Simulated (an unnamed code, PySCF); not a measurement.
Reaction R1 + R2 → P1 + P2, each structure at its B3LYP-D3(BJ)/def2-TZVP stationary point, reached from a drawn start (curvature not checked).
P1, H2O (SMILES O) (charge 0, multiplicity 1):
```xyz
3

O      0.0000     0.0000     0.3896
H      0.0000     0.7650    -0.1949
H      0.0000    -0.7650    -0.1949
```
R1: OH (SMILES [OH]), charge 0, multiplicity 2.
R2, C2H6O (SMILES COC) (charge 0, multiplicity 1):
```xyz
9

C      1.16843     0.05595    -0.08347
O     -0.03586     0.25604    -0.78782
C     -1.17244    -0.02751    -0.00407
H      1.27191    -0.98634     0.24717
H      1.23029     0.70659     0.79926
H      1.98681     0.29679    -0.76030
H     -1.17891    -1.07371     0.33030
H     -2.04980     0.15288    -0.62337
H     -1.22053     0.61921     0.88240
```
P2: C2H5O (SMILES [CH2]OC), charge 0, multiplicity 2.

P less R. No zero-point or thermal terms; singlets are restricted closed shells; open shells are unrestricted; no spin–orbit coupling.

Frozen-core correlation throughout.

Codes used: unnamed code; PySCF for the D3/D4 terms. Each number belongs to the level named beside it.

Task: One of these levels gives -7.28 kcal/mol for the reaction energy. Which one is it?
A. PBE-D3(BJ)/def2-TZVPP
B. HF/cc-pVQZ
C. CCSD(T)/cc-pVDZ
D. BHLYP-D4/def2-TZVPP

Result: B, HF/cc-pVQZ. The others give -25.19 (PBE-D3(BJ)/def2-TZVPP), -16.77 (BHLYP-D4/def2-TZVPP), -14.93 (CCSD(T)/cc-pVDZ)
